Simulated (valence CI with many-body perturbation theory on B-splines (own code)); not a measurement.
Forbidden lines of Sg C

Computed by configuration interaction combined with many-body perturbation theory (CI+MBPT): five valence electrons over a frozen Dirac-Fock core [He], radial functions for each j: 11 s, 11 p, 10 d, 8 f, 5 g, 2 h, with the one-electron correlation potential Σ1, the two-electron term Σ2, the three-electron term Σ3, Breit, model QED; selected CI, second order for the rest, scaled by the run's own slope (own B-spline code, finite nucleus).

No measured spectrum was set against this ion. As an estimate, large intervals hold to a few tenths of a per cent, small ones and those within an open d or f shell to about a per cent. Among the levels kept, up to 5700 cm⁻¹ of a level comes from second order outside the variational space, and about a tenth of that is noise between levels of different J, which matters for small intervals.

Lines 51 to 97 of 97 in falling wavelength, among levels below 32988 eV, chosen from the decays that carry over 1 % of a level's rate. Wavelengths and rates use the calculated energies. Electric multipoles are in the length gauge, E1 and E2 with the static RPA response of the core. Weak lines are less certain than strong ones. Lines between different terms over intervals too small for the method are left out, as are lines whose strength nearly cancels. The highest levels of a list are the least certain.

Levels are named by their leading jj configuration (3d3/2^4 stands for four electrons in 3d with j = 3/2), which in mixed levels can hold well under half, so a name can repeat and another be missing. Letters in brackets count levels of one name in rising energy.

```tsv
λ vac (nm)	Upper	Lower	Type	A (s⁻¹)	Branch %
0.06205	(2s^2 2p1/2 2p3/2 3p3/2) J=5/2 [b]	(2s^2 2p1/2 2p3/2^2) J=1/2	E2	5.05e+12	5.2
0.06197	(2s^2 2p1/2^2 3p3/2) J=3/2	(2s^2 2p1/2^2 2p3/2) J=3/2	E2	1.26e+13	14.1
0.06192	(2s^2 2p1/2 2p3/2 3p3/2) J=5/2 [a]	(2s^2 2p1/2 2p3/2^2) J=5/2	E2	2.00e+12	2.2
0.06190	(2s^2 2p1/2 2p3/2 3p3/2) J=1/2 [a]	(2s^2 2p1/2 2p3/2^2) J=5/2	E2	3.00e+12	3.2
0.06189	(2s^2 2p1/2 2p3/2 3p3/2) J=3/2 [a]	(2s^2 2p1/2 2p3/2^2) J=5/2	E2	6.90e+12	7.1
0.06189	(2s^2 2p1/2 2p3/2 3p3/2) J=7/2	(2s^2 2p1/2 2p3/2^2) J=5/2	E2	9.10e+12	9.4
0.06187	(2s^2 2p1/2 2p3/2 3p3/2) J=5/2 [a]	(2s^2 2p1/2 2p3/2^2) J=3/2	E2	8.07e+12	8.7
0.06186	(2s^2 2p1/2 2p3/2 3p3/2) J=1/2 [a]	(2s^2 2p1/2 2p3/2^2) J=3/2	E2	7.21e+12	7.6
0.06185	(2s^2 2p1/2 2p3/2 3p3/2) J=3/2 [a]	(2s^2 2p1/2 2p3/2^2) J=3/2	E2	3.01e+12	3.1
0.06184	(2s^2 2p1/2 2p3/2 3p3/2) J=7/2	(2s^2 2p1/2 2p3/2^2) J=3/2	E2	1.02e+12	1.1
0.06160	(2s^2 2p1/2 2p3/2 3p3/2) J=1/2 [b]	(2s^2 2p1/2 2p3/2^2) J=5/2	E2	1.64e+13	13.9
0.06155	(2s^2 2p1/2 2p3/2 3p3/2) J=1/2 [b]	(2s^2 2p1/2 2p3/2^2) J=3/2	E2	9.12e+12	7.7
0.06010	(2s 2p1/2^2 2p3/2 3d5/2) J=9/2	(2s 2p1/2^2 2p3/2^2) J=5/2	M2	1.46e+12	52.5
0.06010	(2s 2p1/2^2 2p3/2 3d5/2) J=9/2	(2s 2p1/2^2 2p3/2^2) J=5/2	E3	9.72e+10	3.5
0.05990	(2s^2 2p1/2 2p3/2 3d5/2) J=9/2	(2s^2 2p1/2 2p3/2^2) J=5/2	M2	1.47e+12	44.8
0.05990	(2s^2 2p1/2 2p3/2 3d5/2) J=9/2	(2s^2 2p1/2 2p3/2^2) J=5/2	E3	9.88e+10	3.0
0.05989	(2s^2 2p1/2 2p3/2 3d5/2) J=7/2 [a]	(2s^2 2p1/2 2p3/2^2) J=3/2	M2	1.23e+12	1.3
0.04577	(2s^2 2p1/2^2 4p3/2) J=3/2	(2s^2 2p1/2^2 2p3/2) J=3/2	E2	5.07e+12	2.6
0.04511	(2s^2 2p1/2^2 4f7/2) J=7/2	(2s^2 2p1/2^2 2p3/2) J=3/2	E2	5.63e+13	3.9
0.04391	(2s^2 2p1/2 2p3/2 3p3/2) J=5/2 [a]	(2s^2 2p1/2^2 2p3/2) J=3/2	E2	2.40e+12	2.6
0.04391	(2s^2 2p1/2 2p3/2 3p3/2) J=5/2 [a]	(2s^2 2p1/2^2 2p3/2) J=3/2	M1	1.91e+12	2.1
0.04390	(2s^2 2p1/2 2p3/2 3p3/2) J=1/2 [a]	(2s^2 2p1/2^2 2p3/2) J=3/2	E2	5.57e+12	5.9
0.04390	(2s^2 2p1/2 2p3/2 3p3/2) J=1/2 [a]	(2s^2 2p1/2^2 2p3/2) J=3/2	M1	1.29e+12	1.4
0.04390	(2s^2 2p1/2 2p3/2 3p3/2) J=3/2 [a]	(2s^2 2p1/2^2 2p3/2) J=3/2	E2	1.09e+13	11.2
0.04389	(2s^2 2p1/2 2p3/2 3p3/2) J=7/2	(2s^2 2p1/2^2 2p3/2) J=3/2	E2	1.26e+13	12.9
0.04382	(2s^2 2p1/2 2p3/2 3p3/2) J=3/2 [b]	(2s^2 2p1/2^2 2p3/2) J=3/2	M1	1.94e+12	2.1
0.04382	(2s^2 2p1/2 2p3/2 3p3/2) J=3/2 [b]	(2s^2 2p1/2^2 2p3/2) J=3/2	E2	1.83e+12	2.0
0.04382	(2s^2 2p1/2 2p3/2 3p3/2) J=5/2 [b]	(2s^2 2p1/2^2 2p3/2) J=3/2	E2	1.06e+13	11.0
0.04375	(2s^2 2p1/2 2p3/2 3p3/2) J=1/2 [b]	(2s^2 2p1/2^2 2p3/2) J=3/2	E2	7.11e+12	6.0
0.04307	(2s 2p1/2^2 2p3/2 3p3/2) J=7/2	(2s^2 2p1/2^2 2p3/2) J=3/2	M2	9.13e+11	1.0
0.04289	(2s^2 2p1/2 2p3/2 3d5/2) J=9/2	(2s^2 2p1/2^2 2p3/2) J=3/2	E3	4.02e+11	12.3
0.04282	(2s 2p1/2^2 2p3/2 3d3/2) J=5/2 [a]	(2s^2 2p1/2^2 2p3/2) J=3/2	E2	5.65e+13	6.6
0.04281	(2s 2p1/2^2 2p3/2 3d3/2) J=7/2	(2s^2 2p1/2^2 2p3/2) J=3/2	E2	9.61e+13	21.4
0.04281	(2s 2p1/2^2 2p3/2 3d3/2) J=3/2 [a]	(2s^2 2p1/2^2 2p3/2) J=3/2	E2	2.00e+13	1.2
0.04260	(2s 2p1/2^2 2p3/2 3d3/2) J=3/2 [b]	(2s^2 2p1/2^2 2p3/2) J=3/2	E2	7.30e+13	4.1
0.04259	(2s 2p1/2^2 2p3/2 3d3/2) J=5/2 [b]	(2s^2 2p1/2^2 2p3/2) J=3/2	E2	4.85e+13	4.2
0.04257	(2s 2p1/2^2 2p3/2 3d3/2) J=1/2 [b]	(2s^2 2p1/2^2 2p3/2) J=3/2	E2	9.63e+13	5.0
0.04205	(2s 2p1/2^2 2p3/2 3d5/2) J=5/2 [a]	(2s^2 2p1/2^2 2p3/2) J=3/2	E2	8.36e+13	1.4
0.04203	(2s 2p1/2^2 2p3/2 3d5/2) J=3/2 [a]	(2s^2 2p1/2^2 2p3/2) J=3/2	E2	1.60e+14	2.8
0.04198	(2s 2p1/2^2 2p3/2 3d5/2) J=1/2	(2s^2 2p1/2^2 2p3/2) J=3/2	E2	1.63e+14	2.3
0.04187	(2s 2p1/2^2 2p3/2 3d5/2) J=7/2 [b]	(2s^2 2p1/2^2 2p3/2) J=3/2	E2	9.86e+13	3.8
0.04084	(2s^2 2p1/2^2 5p3/2) J=3/2	(2s^2 2p1/2^2 2p3/2) J=3/2	E2	2.21e+12	1.4
0.04064	(2s^2 2p1/2^2 5f5/2) J=5/2	(2s^2 2p1/2^2 2p3/2) J=3/2	E2	8.74e+12	1.1
0.04057	(2s^2 2p1/2^2 5f7/2) J=7/2	(2s^2 2p1/2^2 2p3/2) J=3/2	E2	3.58e+13	4.6
0.03860	(2s^2 2p1/2^2 6p3/2) J=3/2	(2s^2 2p1/2^2 2p3/2) J=3/2	E2	1.24e+12	1.0
0.03849	(2s^2 2p1/2^2 6f5/2) J=5/2	(2s^2 2p1/2^2 2p3/2) J=3/2	E2	5.68e+12	1.2
0.03846	(2s^2 2p1/2^2 6f7/2) J=7/2	(2s^2 2p1/2^2 2p3/2) J=3/2	E2	2.40e+13	5.3
```

A run of the calculation behind this took 95 s on one thread of Arm Neoverse V1. The host was shared with other jobs.
